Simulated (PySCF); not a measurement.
PySCF job for Al(Cl)(Br)(OMe) (CH₃AlBrClO), SMILES C[O][Al]([Cl])[Br], PBE/def2-TZVP. The structure is a stationary point at TPSSh-D3(BJ)/def2-SVP. The structure was generated by enumeration; whether it is a known compound was not checked. Other conformers were not sampled.

```python
import numpy as np
from pyscf import gto, scf, dft, lo
from pyscf.data import radii
from pyscf.prop.polarizability import rks as pol

mol = gto.M(
    atom='''
    Al   -0.22033899   -0.53689077    0.10361733
    Cl   -0.52932451   -1.51146190    1.92376188
    Br    0.65060411    1.53239198    0.05450920
    O    -0.64206378   -1.34257255   -1.31006936
    C    -0.63984747   -1.14932232   -2.70235132
    H    -0.01993691   -1.92368255   -3.18441784
    H    -1.66755283   -1.24096280   -3.09182323
    H    -0.24513512   -0.15812752   -2.98789559
    ''',
    basis='def2-TZVP',
    charge=0,
    spin=0,
    max_memory=1600,
    verbose=4,
)
mf = dft.RKS(mol, xc='pbe').density_fit(auxbasis='def2-universal-jkfit')
mf.grids.level = 3
mf.conv_tol = 1e-10
mf.max_cycle = 100
mf.kernel()
mf.analyze()

# [left out here: the lines that compute and print the populations, bond orders and multipoles]
```

Program output:

```
[...]
MO #121 energy= 1.58259378165363   occ= 0
MO #122 energy= 1.61991905624591   occ= 0
MO #123 energy= 1.6272075422112    occ= 0
MO #124 energy= 1.6953843209455    occ= 0
MO #125 energy= 1.69901517509123   occ= 0
MO #126 energy= 1.73255576287938   occ= 0
MO #127 energy= 1.73948316597695   occ= 0
MO #128 energy= 1.75840605882537   occ= 0
MO #129 energy= 1.791723211874     occ= 0
MO #130 energy= 1.82254371752356   occ= 0
MO #131 energy= 1.85693468520223   occ= 0
MO #132 energy= 1.89024536752198   occ= 0
MO #133 energy= 1.89678736947167   occ= 0
MO #134 energy= 1.92966430221755   occ= 0
MO #135 energy= 1.93814237378616   occ= 0
MO #136 energy= 1.95507319519231   occ= 0
MO #137 energy= 1.99966389692401   occ= 0
MO #138 energy= 2.01002614428331   occ= 0
MO #139 energy= 2.01224997161585   occ= 0
MO #140 energy= 2.07270576363668   occ= 0
MO #141 energy= 2.09505762150142   occ= 0
MO #142 energy= 2.10231318726799   occ= 0
MO #143 energy= 2.15222169355296   occ= 0
MO #144 energy= 2.16662391096145   occ= 0
MO #145 energy= 2.17576451061968   occ= 0
MO #146 energy= 2.2120045524044    occ= 0
MO #147 energy= 2.21642640637576   occ= 0
MO #148 energy= 2.27000682392734   occ= 0
MO #149 energy= 2.28068863040693   occ= 0
MO #150 energy= 2.31253911078434   occ= 0
MO #151 energy= 2.39084327641721   occ= 0
MO #152 energy= 2.39176538979743   occ= 0
MO #153 energy= 2.44648422097236   occ= 0
MO #154 energy= 2.45821990195412   occ= 0
MO #155 energy= 2.51524532929174   occ= 0
MO #156 energy= 2.56340266216098   occ= 0
MO #157 energy= 2.69946124381421   occ= 0
MO #158 energy= 2.71947457744294   occ= 0
MO #159 energy= 2.78907881473692   occ= 0
MO #160 energy= 2.93109232169856   occ= 0
MO #161 energy= 2.97055947327665   occ= 0
MO #162 energy= 3.04135867168092   occ= 0
MO #163 energy= 3.1009212494795    occ= 0
MO #164 energy= 3.20369986773935   occ= 0
MO #165 energy= 3.27127760063465   occ= 0
MO #166 energy= 3.28096501686392   occ= 0
MO #167 energy= 3.39994862037733   occ= 0
MO #168 energy= 3.44059557147307   occ= 0
MO #169 energy= 3.45826732047665   occ= 0
MO #170 energy= 3.49807522428503   occ= 0
MO #171 energy= 3.89185676200706   occ= 0
MO #172 energy= 3.90423499918773   occ= 0
MO #173 energy= 3.95955347257412   occ= 0
MO #174 energy= 4.02222522017254   occ= 0
MO #175 energy= 4.06885616000861   occ= 0
MO #176 energy= 4.07189077062889   occ= 0
MO #177 energy= 4.09707378183105   occ= 0
MO #178 energy= 4.22519668739429   occ= 0
MO #179 energy= 4.38855249382899   occ= 0
MO #180 energy= 5.02808000681469   occ= 0
MO #181 energy= 5.03830921656222   occ= 0
MO #182 energy= 5.21766624865327   occ= 0
MO #183 energy= 5.22462456316976   occ= 0
MO #184 energy= 5.64039687968049   occ= 0
MO #185 energy= 5.70597203156363   occ= 0
MO #186 energy= 5.93904164111527   occ= 0
MO #187 energy= 6.30913464600342   occ= 0
MO #188 energy= 6.41043120996589   occ= 0
MO #189 energy= 6.64765145849599   occ= 0
MO #190 energy= 6.76171878050078   occ= 0
MO #191 energy= 6.99324599246626   occ= 0
MO #192 energy= 7.26798968506611   occ= 0
MO #193 energy= 7.65923854904621   occ= 0
MO #194 energy= 8.99321134791764   occ= 0
MO #195 energy= 9.30415050095437   occ= 0
MO #196 energy= 9.50503668583467   occ= 0
MO #197 energy= 10.5317522426899   occ= 0
MO #198 energy= 10.5792937942682   occ= 0
MO #199 energy= 10.8167171402254   occ= 0
MO #200 energy= 22.0526065667518   occ= 0
MO #201 energy= 24.6246614499465   occ= 0
MO #202 energy= 43.3896337015935   occ= 0
 ** Mulliken pop on meta-lowdin orthogonal AOs  **
 ** Mulliken pop  **
pop of  0 Al 1s           1.99996
pop of  0 Al 2s           1.99932
pop of  0 Al 3s           0.66630
pop of  0 Al 4s           0.01065
pop of  0 Al 5s           0.00029
pop of  0 Al 2px          1.99972
pop of  0 Al 2py          1.99973
pop of  0 Al 2pz          1.99975
pop of  0 Al 3px          0.38827
pop of  0 Al 3py          0.45225
pop of  0 Al 3pz          0.45949
pop of  0 Al 4px          0.00467
pop of  0 Al 4py          0.01232
pop of  0 Al 4pz          0.01112
pop of  0 Al 5px          0.00056
pop of  0 Al 5py          0.00119
pop of  0 Al 5pz          0.00082
pop of  0 Al 6px          0.00014
pop of  0 Al 6py          0.00039
pop of  0 Al 6pz          0.00056
pop of  0 Al 3dxy         0.00787
pop of  0 Al 3dyz         0.01031
pop of  0 Al 3dz^2        0.00853
pop of  0 Al 3dxz         0.01353
pop of  0 Al 3dx2-y2      0.00827
pop of  0 Al 4dxy         0.00084
pop of  0 Al 4dyz         0.00239
pop of  0 Al 4dz^2        0.00322
pop of  0 Al 4dxz         0.00095
pop of  0 Al 4dx2-y2      0.00084
pop of  0 Al 4f-3         0.00097
pop of  0 Al 4f-2         0.00068
pop of  0 Al 4f-1         0.00147
pop of  0 Al 4f+0         0.00131
pop of  0 Al 4f+1         0.00088
pop of  0 Al 4f+2         0.00067
pop of  0 Al 4f+3         0.00084
pop of  1 Cl 1s           1.99999
pop of  1 Cl 2s           1.99963
pop of  1 Cl 3s           1.82962
pop of  1 Cl 4s           0.00109
pop of  1 Cl 5s           0.00021
pop of  1 Cl 2px          1.99989
pop of  1 Cl 2py          1.99989
pop of  1 Cl 2pz          1.99988
pop of  1 Cl 3px          1.87680
pop of  1 Cl 3py          1.84548
pop of  1 Cl 3pz          1.71315
pop of  1 Cl 4px          0.00077
pop of  1 Cl 4py          0.00099
pop of  1 Cl 4pz          0.00090
pop of  1 Cl 5px          0.00015
pop of  1 Cl 5py          0.00023
pop of  1 Cl 5pz          0.00050
pop of  1 Cl 6px          0.00007
pop of  1 Cl 6py          0.00008
pop of  1 Cl 6pz          0.00008
pop of  1 Cl 3dxy         0.00097
pop of  1 Cl 3dyz         0.00638
pop of  1 Cl 3dz^2        0.00603
pop of  1 Cl 3dxz         0.00319
pop of  1 Cl 3dx2-y2      0.00102
pop of  1 Cl 4dxy         0.00012
pop of  1 Cl 4dyz         0.00053
pop of  1 Cl 4dz^2        0.00049
pop of  1 Cl 4dxz         0.00033
pop of  1 Cl 4dx2-y2      0.00011
pop of  1 Cl 4f-3         0.00001
pop of  1 Cl 4f-2         0.00016
pop of  1 Cl 4f-1         0.00059
pop of  1 Cl 4f+0         0.00028
pop of  1 Cl 4f+1         0.00019
pop of  1 Cl 4f+2         0.00018
pop of  1 Cl 4f+3         0.00001
pop of  2 Br 1s           1.99997
pop of  2 Br 2s           1.99923
pop of  2 Br 3s           1.99886
pop of  2 Br 4s           1.88672
pop of  2 Br 5s           0.00165
pop of  2 Br 6s           0.00186
pop of  2 Br 2px          1.99998
pop of  2 Br 2py          1.99998
pop of  2 Br 2pz          1.99998
pop of  2 Br 3px          1.99972
pop of  2 Br 3py          1.99968
pop of  2 Br 3pz          1.99974
pop of  2 Br 4px          1.83031
pop of  2 Br 4py          1.62472
pop of  2 Br 4pz          1.90725
pop of  2 Br 5px          0.00096
pop of  2 Br 5py          0.00109
pop of  2 Br 5pz          0.00096
pop of  2 Br 6px          0.00032
pop of  2 Br 6py          0.00079
pop of  2 Br 6pz          0.00025
pop of  2 Br 3dxy         1.99986
pop of  2 Br 3dyz         1.99987
pop of  2 Br 3dz^2        1.99988
pop of  2 Br 3dxz         1.99989
pop of  2 Br 3dx2-y2      1.99986
pop of  2 Br 4dxy         0.00503
pop of  2 Br 4dyz         0.00257
pop of  2 Br 4dz^2        0.00268
pop of  2 Br 4dxz         0.00062
pop of  2 Br 4dx2-y2      0.00497
pop of  2 Br 5dxy         0.00052
pop of  2 Br 5dyz         0.00039
pop of  2 Br 5dz^2        0.00025
pop of  2 Br 5dxz         0.00014
pop of  2 Br 5dx2-y2      0.00052
pop of  2 Br 6dxy         0.00003
pop of  2 Br 6dyz         0.00002
pop of  2 Br 6dz^2        0.00002
pop of  2 Br 6dxz         0.00001
pop of  2 Br 6dx2-y2      0.00003
pop of  2 Br 4f-3         0.00041
pop of  2 Br 4f-2         0.00011
pop of  2 Br 4f-1         0.00042
pop of  2 Br 4f+0         0.00015
pop of  2 Br 4f+1         0.00010
pop of  2 Br 4f+2         0.00011
pop of  2 Br 4f+3         0.00059
pop of  3 O 1s            1.99993
pop of  3 O 2s            1.59270
pop of  3 O 3s            0.00255
pop of  3 O 4s            0.00058
pop of  3 O 5s            0.00009
pop of  3 O 2px           1.79502
pop of  3 O 2py           1.81072
pop of  3 O 2pz           1.36431
pop of  3 O 3px           0.00487
pop of  3 O 3py           0.00468
pop of  3 O 3pz           0.00220
pop of  3 O 4px           0.00037
pop of  3 O 4py           0.00058
pop of  3 O 4pz           0.00064
pop of  3 O 3dxy          0.00116
pop of  3 O 3dyz          0.00178
pop of  3 O 3dz^2         0.00186
pop of  3 O 3dxz          0.00052
pop of  3 O 3dx2-y2       0.00114
pop of  3 O 4dxy          0.00016
pop of  3 O 4dyz          0.00028
pop of  3 O 4dz^2         0.00015
pop of  3 O 4dxz          0.00013
pop of  3 O 4dx2-y2       0.00016
pop of  3 O 4f-3          0.00001
pop of  3 O 4f-2          0.00004
pop of  3 O 4f-1          0.00032
pop of  3 O 4f+0          0.00048
pop of  3 O 4f+1          0.00026
pop of  3 O 4f+2          0.00003
pop of  3 O 4f+3          0.00001
pop of  4 C 1s            1.99985
pop of  4 C 2s            1.01659
pop of  4 C 3s            0.00300
pop of  4 C 4s            0.00123
pop of  4 C 5s            0.00010
pop of  4 C 2px           1.14917
pop of  4 C 2py           1.13938
pop of  4 C 2pz           0.78543
pop of  4 C 3px           0.00285
pop of  4 C 3py           0.00342
pop of  4 C 3pz           0.00527
pop of  4 C 4px           0.00021
pop of  4 C 4py           0.00031
pop of  4 C 4pz           0.00079
pop of  4 C 3dxy          0.00092
pop of  4 C 3dyz          0.00266
pop of  4 C 3dz^2         0.00217
pop of  4 C 3dxz          0.00278
pop of  4 C 3dx2-y2       0.00098
pop of  4 C 4dxy          0.00014
pop of  4 C 4dyz          0.00011
pop of  4 C 4dz^2         0.00007
pop of  4 C 4dxz          0.00003
pop of  4 C 4dx2-y2       0.00014
pop of  4 C 4f-3          0.00013
pop of  4 C 4f-2          0.00006
pop of  4 C 4f-1          0.00009
pop of  4 C 4f+0          0.00094
pop of  4 C 4f+1          0.00002
pop of  4 C 4f+2          0.00006
pop of  4 C 4f+3          0.00080
pop of  5 H 1s            0.87376
pop of  5 H 2s            0.00439
pop of  5 H 3s            0.00270
pop of  5 H 2px           0.00028
pop of  5 H 2py           0.00046
pop of  5 H 2pz           0.00022
pop of  6 H 1s            0.87363
pop of  6 H 2s            0.00440
pop of  6 H 3s            0.00270
pop of  6 H 2px           0.00067
pop of  6 H 2py           0.00009
pop of  6 H 2pz           0.00019
pop of  7 H 1s            0.88683
pop of  7 H 2s            0.00435
pop of  7 H 3s            0.00265
pop of  7 H 2px           0.00018
pop of  7 H 2py           0.00065
pop of  7 H 2pz           0.00023
 [note: PySCF takes these on meta-Lowdin orbitals]
 ** Mulliken atomic charges  **
charge of    0Al =      0.92895
charge of    1Cl =     -0.29000
charge of    2Br =     -0.27308
charge of    3O =     -0.58775
charge of    4C =     -0.11973
charge of    5H =      0.11819
charge of    6H =      0.11832
charge of    7H =      0.10510
Dipole moment(X, Y, Z, Debye): -0.08522,  0.02580, -1.73795
Mulliken charges [ 0.5012 -0.2028 -0.2052 -0.2464 -0.2112  0.1228  0.1229  0.1188] spin [0. 0. 0. 0. 0. 0. 0. 0.]
lowdin charges [-0.7047  0.3319  0.3042  0.1005 -0.36    0.1103  0.1103  0.1075] spin [0. 0. 0. 0. 0. 0. 0. 0.]
meta_lowdin charges [ 0.9289 -0.29   -0.2731 -0.5877 -0.1197  0.1182  0.1183  0.1051] spin [0. 0. 0. 0. 0. 0. 0. 0.]
IAO charges [ 1.0008 -0.3229 -0.2732 -0.6275 -0.2019  0.1465  0.1467  0.1314] spin [0. 0. 0. 0. 0. 0. 0. 0.]
bond order Al1-Cl2: Mayer 1.248, Wiberg (Lowdin) 2.045
bond order Al1-Br3: Mayer 1.205, Wiberg (Lowdin) 2.010
bond order Al1-O4: Mayer 1.320, Wiberg (Lowdin) 1.632
bond order Al1-C5: Mayer 0.056, Wiberg (Lowdin) 0.201
bond order O4-C5: Mayer 0.963, Wiberg (Lowdin) 1.529
bond order C5-H6: Mayer 0.963, Wiberg (Lowdin) 0.938
bond order C5-H7: Mayer 0.963, Wiberg (Lowdin) 0.938
bond order C5-H8: Mayer 0.957, Wiberg (Lowdin) 0.933
dipole / D [-0.0852  0.0258 -1.738 ] traceless quadrupole (Buckingham) / D A [[ 2.0511 -3.1049  1.1171]
 [-3.1049 -4.4134  2.7687]
 [ 1.1171  2.7687  2.3623]]
ESP charges [ 0.6376 -0.2264 -0.1943 -0.3678 -0.0553  0.08    0.0803  0.0459]
Isotropic polarizability 72.5795662129
Polarizability anisotropy 19.7001250622
 [note: in bohr³; PySCF takes this from the diagonal elements only. The off-diagonal ones are not zero in this frame (xy 8.91, xz 0.71, yz -1.69), so the rotationally invariant anisotropy is larger]
```

Self-consistency was reached.

Cost: very roughly 120 core-seconds.
